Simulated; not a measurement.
Two structures of CH₅ClOSi, closed shell, reached by relaxing down either side of one saddle point (PBE0-D4/def2-TZVP). Energies are electronic, without zero-point energy. Basis: def2-TZVPP and def2-QZVPP; cores frozen in the correlated methods. Extrapolation: Hartree–Fock as exp(−7.88 √X), correlation as X^−2.97. First:

Si1  (-1.008, -0.817, 0.213)
Cl2  (0.209, -2.385, 0.754)
O3  (-0.269, 0.609, 0.462)
C4  (0.913, 1.020, -0.193)
H5  (1.772, 0.439, 0.153)
H6  (-2.206, -0.833, 1.072)
H7  (-1.317, -1.017, -1.224)
H8  (0.827, 0.912, -1.280)
H9  (1.080, 2.072, 0.042)
(Å)

Second:

```tsv
atom	x (Å)	y (Å)	z (Å)
Si1	-1.1394	-0.0722	-0.1274
Cl2	1.8597	-2.1175	0.9109
O3	-0.8993	1.5010	-0.5907
C4	0.3928	0.9062	-0.2334
H5	1.1999	-1.0824	0.4989
H6	-1.8182	-0.2956	1.1645
H7	-1.5088	-1.0345	-1.1843
H8	1.0702	0.8260	-1.0818
H9	0.8430	1.3688	0.6432
```

(1) Which bonds change from the first to the second?

(2) Give the saddle point's structure and its height above each. (An estimate is asked for; the value comes from the calculation.)

The T1 diagnostic stays at or below 0.013.

## Answers

(1) CH₅ClOSi ([CH3][O][SiH2][Cl]) → CH₄OSi ([CH2]1[O][SiH2]1) + HCl; bonds formed: Si1–C4, Cl2–H5; bonds broken: Si1–Cl2, C4–H5.

(2) The calculation gives: 343.5 kJ/mol above the first and 55.9 kJ/mol above the second (CCSD(T) at an estimated basis limit (MP2 extrapolated from triple and quadruple zeta, plus CCSD(T) − MP2 in triple zeta)).
| atom | x (Å) | y (Å) | z (Å) |
| --- | --- | --- | --- |
| Si1 | -0.9104 | -0.3137 | -0.0214 |
| Cl2 | 1.0212 | -1.9897 | 0.7608 |
| O3 | -0.8559 | 1.2620 | -0.5103 |
| C4 | 0.5317 | 0.9086 | -0.2158 |
| H5 | 0.8744 | -0.5345 | 0.2835 |
| H6 | -1.5406 | -0.4978 | 1.2925 |
| H7 | -1.2242 | -1.2529 | -1.1063 |
| H8 | 1.1654 | 0.9383 | -1.1015 |
| H9 | 0.9383 | 1.4796 | 0.6183 |

Labels in which every atom is bracketed show which atoms are joined, not bond orders.

For scale, one of the runs: CCSD(T)/def2-TZVPP, 216 basis functions, launched by `dft run in.yaml --threads 4 --pin off --events-out ev --progress --plain --max-ram 9574MiB`. Hardware: 4 CPU threads of an Arm Neoverse V2, shared host. Wall time 52 s; peak host memory 3.1 GiB.
